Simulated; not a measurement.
Polarisabilities and homonuclear dispersion coefficients (atomic units). Code: a radial shooting solver on a logarithmic mesh with Libxc functionals. Model: scalar-relativistic Kohn-Sham, LDA (Slater exchange, Perdew-Wang correlation), spin-polarised, spherical densities, finite nucleus; open shells are filled with parallel spins first (spin-orbit coupling, left out, can overturn this in heavy ions); Fermi nuclear charge, rms radius of each element as measured or else 0.836 A^(1/3) + 0.57 fm. Response by self-consistent Sternheimer equations with the Hartree and adiabatic LDA kernel, the relativistic mass of each level held fixed and spin-orbit coupling left out. For heavy and open-shell atoms this level of theory can miss by tens of per cent. "Uncoupled" leaves out the induced potential. Quadrupole and octupole values are given only where no p, d or f shell is open.

[
 {"species": "Rn", "configuration": "[Rn]", "alpha1 (bohr^3)": "35.63", "alpha1, uncoupled": "60.15", "alpha2 (bohr^5)": "305.3", "alpha3 (bohr^7)": "5701", "C6": "440.4", "C8": "19500", "recommended alpha1": "35 +/- 2"},
 {"species": "Tl+", "configuration": "[Hg]", "alpha1 (bohr^3)": "19.33", "alpha1, uncoupled": "38.69", "alpha2 (bohr^5)": "89.20", "alpha3 (bohr^7)": "936.8", "C6": "155.7", "C8": "3931", "recommended alpha1": "-"},
 {"species": "Pm+", "configuration": "[Xe] 4f5 6s1", "alpha1 (bohr^3)": "79.23", "alpha1, uncoupled": "127.1", "alpha2 (bohr^5)": "-", "alpha3 (bohr^7)": "-", "C6": "714.2", "C8": "-", "recommended alpha1": "-"},
 {"species": "Ac+", "configuration": "[Rn] 7s2", "alpha1 (bohr^3)": "95.85", "alpha1, uncoupled": "167.3", "alpha2 (bohr^5)": "2753", "alpha3 (bohr^7)": "30820", "C6": "1350", "C8": "122400", "recommended alpha1": "-"},
 {"species": "Pt+", "configuration": "[Xe] 4f14 5d9", "alpha1 (bohr^3)": "16.13", "alpha1, uncoupled": "27.78", "alpha2 (bohr^5)": "-", "alpha3 (bohr^7)": "-", "C6": "121.6", "C8": "-", "recommended alpha1": "-"},
 {"species": "Ge+", "configuration": "[Ar] 3d10 4s2 4p1", "alpha1 (bohr^3)": "18.19", "alpha1, uncoupled": "28.68", "alpha2 (bohr^5)": "-", "alpha3 (bohr^7)": "-", "C6": "103.8", "C8": "-", "recommended alpha1": "-"}
]

Recommended values: Schwerdtfeger and Nagle, table of static dipole polarisabilities (2023 update), measured or computed.

Run times: 6 timed runs behind this took 1.7 to 10 s of wall time each (median 3.6 s), on one thread (processor not recorded).
